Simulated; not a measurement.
Es II, configuration [Rn] 5f11 6f1 (not the ground configuration). All-electron calculation, Dirac Kohn-Sham, PBE, spin-unpolarised, spherical densities, finite nucleus; open shells are shared between the two j in proportion to 2j + 1; Fermi nuclear charge, rms radius 5.85 fm (estimated from 0.836 A^(1/3) + 0.57 fm). Program: a radial shooting solver on a logarithmic mesh with Libxc functionals.

Normalised radial functions P(r) = r R(r) (large component), r in bohr:

```
   r/bohr * 5f5/2, o 7s1/2 (the largest magnitude, 0.982, reaches the edge; | marks zero, & curves that meet)
  0.00102                             *o
 0.001438                             *o
 0.002029                             *o
 0.002862                             *o
 0.004069                             *o
  0.00574                             *o
 0.008097                             *o
  0.01142                             &
  0.01624                            o*
  0.02291                           o *
  0.03231                           o *
  0.04595                            o|*
  0.06481                             |o *
  0.09142                             |  o  *
    0.129                             |o        *
   0.1834                          o  |             *
   0.2587                          o  |            *
   0.3648                             |* o
   0.5146             *               |    o
   0.7318  *                       o  |
    1.032   *                o        |
    1.456           *               o |
    2.054                   *         |          o
     2.92                         *   |                 o
    4.119                            *|            o
    5.811                             *    o
    8.262                             *o
    11.65                             &
    16.44                             &
    23.19                             &
```

5f5/2: eigenvalue -16.374 eV, 1 radial node at r = 0.374 bohr, <r> = 1.13 bohr, 90 % of the charge inside 1.82 bohr. 7s1/2 (empty): eigenvalue -12.270 eV, 6 radial nodes at r = 0.0134, 0.0562, 0.145, 0.315, 0.659, 1.53 bohr, <r> = 3.35 bohr, 90 % of the charge inside 4.83 bohr.

Cost: the run behind this needed 0.35 s (wall time) on one thread of Arm Neoverse N1. The host was shared with other jobs.
